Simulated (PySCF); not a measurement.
A computed series [M(CH3)3]+

Computed with PySCF 2.14.0, PBE0, def2-SVP on the ligands, density fitting, scalar-relativistic core potentials, no spin-orbit coupling, vacuum. Each member is relaxed from one template within its symmetry. Distances are means of the shortest metal–ligand contacts, charges and spins Mulliken's; removal energies are rigid, with the ligand's formal charge and no counterpoise, so too large; for an anion taken off a cation in vacuum most of it is the attraction of opposite charges, and multiply charged cations can part far more cheaply with an electron moved from ligand to metal. lcecp potentials hold a fixed number of 4f electrons in the core, out of states, spins and gaps.

```
metal      basis on the metal  point group  M–CH3 (Å)  charge on M (e)  removal of one CH3 (eV)  strongest infrared band, degenerate modes summed (cm⁻¹)    unstable modes (below −25 cm⁻¹)
   Ce  lcecp-2-SVP with ECP46          C3v      2.287             1.47                    15.87                                                      528                                  0
   Pr  lcecp-2-SVP with ECP47          C3v      2.276             1.23                    16.01                                                      524                                  0
   Tb  lcecp-2-SVP with ECP53           C3      2.198             1.12                    16.69                                                      519                                  0
   Dy  lcecp-2-SVP with ECP54          C3h      2.205             1.27                    16.43                                                        –                                  4
   Hf     def2-SVP with ECP60           C3      2.139             1.20                    17.19                                                      546                                  0
   Pb     def2-SVP with ECP60           C1      2.216             0.80                    17.54                                                      819  0 (lowest -16 cm⁻¹, within noise)
```

(1) What does the calculation give for Nd, lcecp-2-SVP with ECP48?

Members with unstable modes aren't minima as they stand: saddle points kept by symmetry or, where the modes are soft, flat surfaces and noise. Moved off a saddle point of the template and relaxed again: Ce, Pr, Tb, Hf, Pb. One start shape was tried for each, so a minimum needn't be the lowest isomer. Oxidation states forced by the potential, rare, strongly oxidising or of another configuration in reality: [Pr(CH3)3]+, [Nd(CH3)3]+, [Tb(CH3)3]+, [Dy(CH3)3]+.

Results:

(1) point group: C3h, M–CH3 (Å): 2.273, charge on M (e): 1.39, removal of one CH3 (eV): 15.86, unstable modes (below −25 cm⁻¹): 4.
```xyz
13

Nd    0.0000    0.0000    0.0000
C     2.2722   -0.0385    0.0000
H     2.6527    0.5199   -0.8820
H     2.6527    0.5199    0.8820
H     2.7387   -1.0401    0.0000
C    -1.1028    1.9871    0.0000
H    -1.7765    2.0374   -0.8820
H    -1.7765    2.0374    0.8820
H    -0.4686    2.8918    0.0000
C    -1.1695   -1.9486    0.0000
H    -0.8761   -2.5572   -0.8820
H    -0.8761   -2.5572    0.8820
H    -2.2701   -1.8517    0.0000
```

Time and hardware: 28 timed runs behind this (inputs of 13 atoms) took 0.8 s to 4.8 min of wall time each (median 50 s), on 2 threads of various Arm Neoverse and Intel Xeon processors. The hosts were shared with other jobs.
